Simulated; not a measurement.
System: CaCl, net charge 0, doublet state. SMILES: [Ca][Cl]
Geometry: optimised at B3LYP-D3(BJ)/def2-TZVP.

Wanted: atomisation energy, in kcal/mol. Set-up: 6-31G* and kin with 6d, 5d where marked; atomisation electronic, to ground-state atoms; open shells spin-unrestricted; non-relativistic; no spin-orbit coupling. First-principles rows: single points at B3LYP-D3(BJ) geometries. The spin state of an ion or metal species was assumed, not searched.

```json
[
 {"species": "[Cl][Ca]", "coefficient": "-1", "E at HF/6-31G*, Eh": "-1136.28709", "E at PBE0/def2-TZVPD, Eh": "-1137.53405"},
 {"species": "Ca atom", "coefficient": "+1", "E at HF/6-31G*, Eh": "-676.70896", "E at PBE0/def2-TZVPD, Eh": "-677.37586"},
 {"species": "Cl atom", "coefficient": "+1", "E at HF/6-31G*, Eh": "-459.44796", "E at PBE0/def2-TZVPD, Eh": "-459.99797"}
]
```

 1 Eh = 627.5095 kcal/mol.

Problem. Work the quantity out at each level.

Solution. 
- HF/6-31G*: the sum of coefficient times E is 0.13017 Eh, or 81.68 kcal/mol. Result: 81.7 kcal/mol.
- PBE0/def2-TZVPD: the sum of coefficient times E is 0.16022 Eh, or 100.54 kcal/mol. Result: 100.5 kcal/mol.
